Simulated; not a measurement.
The same substitution along the group B, Al, Ga, In.

Program: an electronic-structure code. Geometries: PBE0-D4/def2-TZVP. ΔE: electronic, gas phase. CCSD(T)/CBS is the MP2 limit (def2-TZVPP, def2-QZVPP) plus CCSD(T) − MP2 in def2-TZVPP, frozen cores. This one scheme is used for every species. DFT in def2-TZVPP. def2 core potentials past Kr. For Ga, In outer-core shells are correlated without core-valence functions, which leaves a few kJ/mol of doubt a bond. Scalar relativity is left out up to krypton. Each species was taken in one conformer, which may not be the lowest.

| reaction | CCSD(T)/CBS(def2) (kJ/mol) |
| --- | --- |
| `CBCl` + `C=C([SiH3])S` → `C=C([SiH3])SC` + `BCl` | 58 |
| `[CH3][AlH][Cl]` + `C=C([SiH3])S` → `C=C([SiH3])SC` + `[AlH2][Cl]` | ? |
| `[CH3][GaH][Cl]` + `C=C([SiH3])S` → `C=C([SiH3])SC` + `[Cl][GaH2]` | 47 |
| `[CH3][InH][Cl]` + `C=C([SiH3])S` → `C=C([SiH3])SC` + `[Cl][InH2]` | 37 |

Task: Fill in the missing values. (An estimate is asked.)

Result: the program gave: `[CH3][AlH][Cl]` + `C=C([SiH3])S` → `C=C([SiH3])SC` + `[AlH2][Cl]`: +51.6 kJ/mol.

Largest T1 diagnostic: 0.014, for `[Cl][InH2]`.

Wall-clock times of runs on species here (4 to 13 atoms): PBE0-D4/def2-TZVPP single point (10 runs), 0.5 to 4.2 s each; PBE0-D4/def2-TZVP vibrational analysis (9 runs), 2.9 s to 2.9 min each. They ran on 2 to 4 threads of Arm Neoverse V1 or Arm Neoverse V2 (where recorded). Some hosts were shared with other jobs. The program was a development build.
